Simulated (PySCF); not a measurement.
Job file and geometry (Å, from GFN2-xTB) of an NMR shielding run on `C=C(F)C[Se][SiH2]C`, C₄H₉FSeSi, GIAO PBE0/pcSseg-1 NMR shielding, non-relativistic, gas phase in PySCF 2.14.0, density-fitted response routines; density fitting, a coarse starting grid and PySCF grid level 2 are the driver's defaults:

```
$ OMP_NUM_THREADS=1 python probes_run.py task.json out

{"job": {"kind": "nmr", "xc": "PBE0", "basis": "pcSseg-1"}, "charge": 0, "multiplicity": 1}
C     -2.866461     1.486666     0.542863
C     -2.398822     0.417091    -0.076305
F     -3.261056    -0.511132    -0.548390
C     -0.982698     0.069669    -0.329117
Se    -0.313925    -1.188594     1.079212
Si     1.767275    -1.531117     0.171395
C      2.705824     0.115165     0.030155
H     -2.199213     2.233201     0.928654
H     -3.922058     1.634270     0.679057
H     -0.351977     0.956121    -0.293466
H     -0.878447    -0.451176    -1.281596
H      2.401518    -2.451476     1.108469
H      1.584976    -2.129626    -1.154240
H      3.743091    -0.055767    -0.238838
H      2.272679     0.760124    -0.730245
H      2.691695     0.655524     0.973366
```

Q: Write the output of this run.

A: 
```
coarse grid: 62016 points
cycle   1  E = -2947.6705710942  dE = -4.411e-01  |g| = 8.472e-01  |ddm| = 3.668e+00
cycle   2  E = -2947.6361580362  dE =  3.441e-02  |g| = 7.978e-01  |ddm| = 9.313e-01
cycle   3  E = -2947.7354734319  dE = -9.932e-02  |g| = 2.154e-01  |ddm| = 6.438e-01
cycle   4  E = -2947.7445520683  dE = -9.079e-03  |g| = 6.143e-02  |ddm| = 1.884e-01
cycle   5  E = -2947.7454001722  dE = -8.481e-04  |g| = 1.674e-02  |ddm| = 6.147e-02
cycle   6  E = -2947.7454604746  dE = -6.030e-05  |g| = 3.603e-03  |ddm| = 1.633e-02
cycle   7  E = -2947.7454632049  dE = -2.730e-06  |g| = 1.160e-03  |ddm| = 4.013e-03
final grid: 129784 points
cycle   8  E = -2947.7454515637  dE =  2.230e-07  |g| = 1.623e-03  |ddm| = 2.681e-03
cycle   9  E = -2947.7454509020  dE =  6.618e-07  |g| = 2.440e-03  |ddm| = 3.398e-03
cycle  10  E = -2947.7454521542  dE = -1.252e-06  |g| = 1.902e-04  |ddm| = 2.000e-03
cycle  11  E = -2947.7454521612  dE = -7.011e-09  |g| = 2.144e-05  |ddm| = 1.769e-04
cycle  12  E = -2947.7454521613  dE = -9.322e-11  |g| = 7.242e-06  |ddm| = 2.251e-05
converged SCF energy = -2947.7454521613

GIAO shielding tensors (ppm)
atom      isotropic    diamagn.    paramagn.     s11        s22        s33       span
  0 C       87.293     257.721    -170.428    -11.547    114.845    158.582    170.130
  1 C       11.233     250.633    -239.400    -99.198     60.029     72.868    172.066
  2 F      260.094     473.543    -213.449    166.676    278.813    334.793    168.118
  3 C      156.175     252.354     -96.179    135.690    154.918    177.917     42.227
  4 Se    1830.660    3002.463   -1171.803   1455.740   1621.192   2415.049    959.308
  5 Si     376.516     879.883    -503.367    313.587    398.545    417.417    103.830
  6 C      189.551     254.097     -64.545    174.655    195.246    198.752     24.097
  7 H       27.034      32.915      -5.881     24.141     25.207     31.756      7.615
  8 H       26.738      27.361      -0.623     23.723     24.925     31.567      7.844
  9 H       28.346      34.798      -6.452     21.556     28.897     34.586     13.030
 10 H       28.610      32.081      -3.470     22.952     27.807     35.072     12.119
 11 H       26.898      28.537      -1.640     22.429     24.933     33.332     10.903
 12 H       26.651      29.093      -2.443     21.756     25.503     32.693     10.936
 13 H       31.335      27.800       3.536     26.347     27.633     40.027     13.680
 14 H       31.079      33.190      -2.111     26.067     30.613     36.557     10.490
 15 H       31.379      31.334       0.045     26.602     29.614     37.922     11.320
```

Relativistic effects, spin–orbit coupling among them, are left out; they matter for Se and for the light atoms bonded to it.

Size and cost of the density-fitted run: 195 basis functions, 76 s wall time on 1 thread of an Arm Neoverse N1, shared host; peak memory 1 GiB.
